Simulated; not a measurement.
Au3+, 76 electrons, occupied as [Xe] 4f14 5d7 6s1 (not the ground configuration). Calculated with a radial shooting solver on a logarithmic mesh with Libxc functionals: non-relativistic Kohn-Sham, PBE, spin-polarised, spherical densities, point nucleus; open shells are filled with parallel spins first (spin-orbit coupling, left out, can overturn this in heavy ions); relativity is left out, which matters for an element this heavy.

Unscreened Slater integrals over Kohn-Sham orbitals (hartree). They are taken over the spin-up orbitals. Empty in this configuration: 6p.

| integral | value |
|---|---|
| F0(6s,6s) | 0.36983 |
| F0(6s,5d) | 0.43896 |
| G2(6s,5d) | 0.074620 |
| F0(6s,5p) | 0.45455 |
| G1(6s,5p) | 0.033686 |
| F0(6s,5s) | 0.45880 |
| G0(6s,5s) | 0.022138 |
| F0(6s,6p) | 0.34319 |
| G1(6s,6p) | 0.23140 |
| F0(5d,5d) | 0.65203 |
| F2(5d,5d) | 0.34344 |
| F4(5d,5d) | 0.22963 |
| F0(5d,5p) | 0.71985 |
| F2(5d,5p) | 0.37042 |
| G1(5d,5p) | 0.45958 |
| G3(5d,5p) | 0.28622 |
| F0(5d,5s) | 0.73903 |
| G2(5d,5s) | 0.33827 |
| F0(5d,6p) | 0.39203 |
| F2(5d,6p) | 0.13118 |
| G1(5d,6p) | 0.048595 |
| G3(5d,6p) | 0.043493 |
| F0(5p,5p) | 0.81809 |
| F2(5p,5p) | 0.44308 |
| F0(5p,5s) | 0.84816 |
| G1(5p,5s) | 0.58817 |
| F0(5p,6p) | 0.40346 |
| F2(5p,6p) | 0.10541 |
| G0(5p,6p) | 0.019358 |
| G2(5p,6p) | 0.026607 |
| F0(5s,5s) | 0.88253 |
| F0(5s,6p) | 0.40671 |
| G1(5s,6p) | 0.028082 |
| F0(6p,6p) | 0.32286 |
| F2(6p,6p) | 0.17794 |

Derived for the open shells (J is the average intra-shell exchange parameter used in DFT+U). 5d: Racah B = F2/49 - 5 F4/441 = 0.004406 hartree, C = 35 F4/441 = 0.01822 hartree, C/B = 4.14, F4/F2 = 0.669, J = (F2 + F4)/14 = 0.04093 hartree.

The calculation behind this needed 0.37 s of wall time on one thread of Arm Neoverse N1. The host was shared with other jobs.
